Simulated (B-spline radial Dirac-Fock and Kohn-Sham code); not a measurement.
ΔSCF core binding energies without Breit or QED terms, calculated with a radial B-spline solver.

A sound run for the free plutonium atom in the configuration [Rn] 5f6 7s2: The ground state converged in 12 iterations, with total energy -29655.85860 Ha, virial ratio 1.80880 and highest orbital energy -5.14 eV. ΔSCF binding energies: K (1s) 122578.1 eV, L3 (2p3/2) 18121.4 eV, M5 (3d5/2) 3787.9 eV.

A second run, with one unsound setting: The ground state converged in 14 iterations, with total energy -38538.35280 Ha, virial ratio 1.18663 and highest orbital energy -3.98 eV. ΔSCF binding energies: K (1s) 72422.4 eV, L3 (2p3/2) 18459.6 eV, M5 (3d5/2) 3536.6 eV.

```
iter   energy (Ha)        error
   1   -38445.54826391  4.86e+01
   2   -38522.51613818  2.10e+00
   3   -38537.26281823  9.56e-01
   4   -38538.21968671  4.49e-01
   5   -38538.26190222  4.75e-02
   6   -38538.27082723  5.44e-02
   7   -38538.32931412  2.63e-02
   8   -38538.35105603  6.56e-03
   9   -38538.35266644  1.06e-03
  14   -38538.35280025  1.74e-07
```

Question: Which fault fits the second run best?
A. speed of light below Z
B. functional not served
C. overfilled shell
D. tolerance below the noise

Answer: A. The input had c_factor = 0.5801: c_factor makes c so small that Zα exceeds 1, so any numbers that come out have no meaning.
